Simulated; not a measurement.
Results of a calculation; reference values are marked as such.
Fm XXXV, configuration [Kr] 4d10 4f14 5s2 5p4.

Level of theory: scalar-relativistic Kohn-Sham, LDA (Slater exchange, VWN5 correlation), spin-polarised, spherical densities, finite nucleus; open shells are filled with parallel spins first (spin-orbit coupling, left out, can overturn this in heavy ions); Fermi nuclear charge, rms radius 5.89 fm (estimated from 0.836 A^(1/3) + 0.57 fm) (a radial shooting solver on a logarithmic mesh with Libxc functionals).

Energy parts (Ry):
part                        energy
total                  -68287.6564
kinetic                 83628.4141
electron-nucleus      -170544.4154
Hartree                 19607.6841
exchange-correlation     -979.3392

Orbitals (lengths in bohr, moments of r in powers of bohr):
orbital  occ.  eigenvalue (Ry)  <1/r>
1s up       1        -10550.14  143.6
1s down     1        -10550.08  143.6
2s up       1        -2102.721  33.93
2s down     1        -2102.681  33.93
2p up       3        -1706.746  26.91
2p down     3        -1706.694  26.91
3s up       1        -601.8454  12.41
3s down     1        -601.8024  12.41
3p up       3        -493.8677  10.47
3p down     3        -493.8218  10.47
3d up       5        -412.0945  9.612
3d down     5        -412.0507  9.612
4s up       1        -214.8001  5.486
4s down     1        -214.7326  5.486
4p up       3        -179.2438  4.723
4p down     3        -179.1682  4.724
4d up       5        -147.8603  4.280
4d down     5        -147.7764  4.282
4f up       7        -116.4403  3.963
4f down     7        -116.3572  3.966
5s up       1        -101.5460  2.731
5s down     1        -101.2205  2.736
5p up       3        -88.46922  2.415
5p down     1        -88.11850  2.417

The highest occupied level is 5p down at -1198.9 eV. Spin moment in Bohr magnetons: 2. The spin density at the nucleus is -107.84 e/bohr^3 (1s -43.76, 2s 12.78, 3s 10.76, 4s -4.98, 5s -82.64). For comparison, the ionisation energy in NIST's Atomic Spectra Database is 1190 eV (theoretical). In exact Kohn-Sham theory the highest level is minus the ionisation energy, but local and semilocal functionals leave it too shallow, through self-interaction and a potential that decays too fast; potentials with the right tail come closer. The density falls to 0.001 e/bohr^3 at r = 1.30 bohr. The electron density at the nucleus is 1.362e+07 e/bohr^3 (large components only). Summed over all electrons, <r^2> = 5.795 bohr^2, which gives a Langevin (diamagnetic) susceptibility term of -4.59 x 10^-6 cm^3/mol.

Timing: the run behind this took 0.23 s (wall time) on one thread (processor not recorded).
